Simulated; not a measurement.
`CBOCO` + NH₃ → `CBOCN` + H₂O  (substitution at a C–O bond)

Program: an electronic-structure code. Geometries: PBE0-D4/def2-TZVP. ΔE: electronic, gas phase. CBS: MP2 limit from def2 TZ/QZ plus the TZ coupled-cluster correction, frozen cores. This one scheme is used for every species. DFT in def2-TZVPP. B3LYP here is the variant with VWN-RPA as its local correlation; programs differ in this. Each species was taken in one conformer, which may not be the lowest.

(1) Is it downhill or uphill in electronic energy at CCSD(T)/CBS, and by how much? (Best estimate.)

(2) What do these levels give: PBE0-D4, B3LYP-D4, ωB97X-V, ωB97M-V, r2SCAN, MP2/def2-TZVPP, SCS-MP2/def2-TZVPP, CCSD(T)/def2-TZVPP, HF/def2-QZVPP, MP2/def2-QZVPP, HF/CBS(def2), CCSD/CBS(def2)? (Estimate.)

Largest T1 diagnostic among the species: 0.012.

Results:

(1) The program gave: Nearly level: ΔE = 0.00 eV.

(2) The calculation gave: PBE0-D4 0.03, B3LYP-D4 0.05, ωB97X-V 0.05, ωB97M-V 0.04, r2SCAN 0.07, MP2/def2-TZVPP 0.01, SCS-MP2/def2-TZVPP 0.03, CCSD(T)/def2-TZVPP 0.03, HF/def2-QZVPP 0.09, MP2/def2-QZVPP -0.02, HF/CBS(def2) 0.09, CCSD/CBS(def2) 0.00 eV.

In def2-TZVPP, CCSD(T) changes the Hartree–Fock value by −0.06 eV (the triples alone add −0.00 eV) and MP2 changes it by −0.09 eV.

Wall times of runs on species here (3 to 13 atoms): B97M-V/def2-TZVPP single point (3 runs), 0.55 to 8 s each; CCSD(T)/def2-TZVPP single point (4 runs), 0.3 s to 2.9 min each. They ran on 2 to 4 threads of various AMD EPYC and Arm Neoverse processors (where recorded). Some hosts were shared, and the program was a development build.
